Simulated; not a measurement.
`C[O][Ga]([OH])[CH2][SiH3]` + `[NH2][AlH][OH]` → `C[O][Ga]([OH])[OH]` + `[NH2][AlH][CH2][SiH3]`  (redistribution)

Gas-phase electronic energies from the program, PBE0-D4/def2-TZVP geometries. CBS: MP2 limit from def2 TZ/QZ plus the TZ coupled-cluster correction, frozen cores. This one scheme is used for every species. For Ga outer-core shells are correlated without core-valence functions, which leaves a few kJ/mol of doubt a bond. Scalar relativity is left out up to krypton. Each species was taken in one conformer, which may not be the lowest.

```
                    species  HF/def2-QZVPP energy (Eh)
`C[O][Ga]([OH])[CH2][SiH3]`                -2443.11100
           `[NH2][AlH][OH]`                 -373.73924
       `C[O][Ga]([OH])[OH]`                -2188.87132
    `[NH2][AlH][CH2][SiH3]`                 -627.95051
```

Problem. Work out ΔE.

Solution. ΔE = (-2188.87132) + (-627.95051) − (-2443.11100) − (-373.73924) = 0.02841 Eh = +17.8 kcal/mol. CCSD(T)/CBS gives +19.4 kcal/mol.

Largest T1 diagnostic among the species: 0.014.

Wall-clock times of runs on species here: PBE0-D4/def2-TZVP vibrational analysis (3 runs), 62 s to 2.4 min each. They ran on 2 to 4 threads of AMD EPYC 7R13 or virtual AMD Turin (where recorded), plus one NVIDIA H100 GPU for one of the runs. Some shared hosts and GPUs; development build.
